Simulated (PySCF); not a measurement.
C₂HCl₂, SMILES Cl[C]=CCl (connectivity only; charge and spin as stated), charge +1, multiplicity 1.

The structure is a stationary point at PBE0-D3(BJ)/def2-SVP. The spin state was assumed, not searched. The isomer is the one that the SMILES or the coordinates give; other isomers of the formula were not compared.

Level of theory: PBE/def2-TZVPD (PySCF).

Symmetry labels are those of the subgroup Cs that the program uses (full group Cs).

Computed valence orbital energies around the gap with their symmetry:
| orbital | symmetry | energy (eV) |
|---|---|---|
| HOMO−7 | A' | -21.07 |
| HOMO−6 | A' | -19.15 |
| HOMO−5 | A' | -18.20 |
| HOMO−4 | A" | -17.27 |
| HOMO−3 | A' | -16.74 |
| HOMO−2 | A" | -15.05 |
| HOMO−1 | A' | -13.45 |
| HOMO | A" | -12.58 |
| LUMO | A' | -11.27 |
| LUMO+1 | A" | -7.81 |
| LUMO+2 | A' | -6.94 |
| LUMO+3 | A' | -5.49 |
